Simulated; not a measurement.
Reaction (redistribution): `[CH3][Ge]([CH3])([F])[Cl]` + `C[CH2][AlH][I]` → `[CH3][Ge]([CH3])([CH3])[Cl]` + `F[CH2][AlH][I]`

Program: an electronic-structure code. Geometries: PBE0-D4/def2-TZVP. ΔE: electronic, gas phase. CCSD(T)/CBS is the MP2 limit (def2-TZVPP, def2-QZVPP) plus CCSD(T) − MP2 in def2-TZVPP, frozen cores. DFT in def2-TZVPP. Elements past krypton have def2 core potentials. For Ge, I outer-core shells are correlated without core-valence functions, which leaves a few kJ/mol of doubt a bond. Scalar relativity is left out up to krypton. Each species was taken in one conformer, which may not be the lowest.

`[CH3][Ge]([CH3])([F])[Cl]`:

Cartesian coordinates in Å:
```
C 0.290 -1.656 0.314
Ge 0.039 0.032 -0.589
C -0.275 1.626 0.452
F 1.474 0.319 -1.530
Cl -1.542 -0.179 -2.036
H -0.611 -1.921 0.869
H 0.494 -2.430 -0.426
H 1.132 -1.584 1.003
H -1.205 1.529 1.014
H -0.349 2.482 -0.218
H 0.552 1.783 1.147
```

`C[CH2][AlH][I]`:

Cartesian coordinates in Å:
```
C 0.849 -0.943 -0.383
C 0.465 0.523 -0.210
Al -1.273 0.914 0.583
I -2.769 -0.966 1.214
H 0.132 -1.476 -1.012
H 1.836 -1.053 -0.844
H 0.875 -1.468 0.575
H 1.211 1.050 0.400
H 0.487 1.046 -1.177
H -1.814 2.374 0.856
```

`[CH3][Ge]([CH3])([CH3])[Cl]`:

Cartesian coordinates in Å:
```
C -0.786 0.673 1.566
Ge 0.147 0.325 -0.105
C 1.644 -0.898 0.112
C -1.055 -0.210 -1.538
Cl 1.010 2.232 -0.722
H -0.086 1.044 2.315
H -1.247 -0.245 1.937
H -1.564 1.420 1.412
H 2.331 -0.518 0.869
H 2.183 -1.002 -0.830
H 1.285 -1.881 0.424
H -1.526 -1.166 -1.296
H -0.502 -0.316 -2.471
H -1.834 0.542 -1.674
```

`F[CH2][AlH][I]`:

Cartesian coordinates in Å:
```
F 1.718 -0.431 -0.627
C 0.857 0.426 0.049
Al -1.010 -0.225 0.102
I -1.584 -2.358 -0.989
H 0.909 1.411 -0.434
H 1.246 0.568 1.066
H -2.135 0.608 0.833
```

```csv
level,ΔE (eV)
PBE-D4,1.45
ωB97X-V,1.51
r2SCAN,1.54
MP2/CBS(def2),1.61
```

**Question.** What does CCSD(T)/CBS give? (Best estimate.)

**Answer.** The calculation gave: +1.54 eV. The listed levels differ from it by -0.09, -0.03, 0.00, 0.07 eV.

Largest T1 diagnostic among the species: 0.010.

From PBE to PBE0 (25 % exact exchange), in def2-TZVPP and without D4, ΔE moves by +0.04 eV.

CCSD(T)/CBS has its own doubt, a few kJ/mol and more with outer-core shells, so smaller differences from it don't rank the levels.

Wall-clock times of runs on species here (7 to 14 atoms): PBE0-D4/def2-TZVPP single point (4 runs), 2.7 to 5.5 s each on 2 to 4 threads, plus one NVIDIA H100 GPU for one of the runs; wB97X-V/def2-TZVPP single point (4 runs), 3.2 to 13 s each on 2 to 4 threads, plus one NVIDIA H100 GPU for one of the runs; PBE0-D4/def2-TZVP relaxation (4 runs), 10 to 22 s each on 2 to 4 threads, plus one NVIDIA H100 GPU for 2 of the runs; PBE0-D4/def2-TZVP vibrational analysis (2 runs), 1.8 to 4 min each on 2 threads, plus one NVIDIA H100 GPU for one of the runs. They ran on various AMD EPYC and Arm Neoverse processors. The hosts and some GPUs were shared, and the program was a development build.
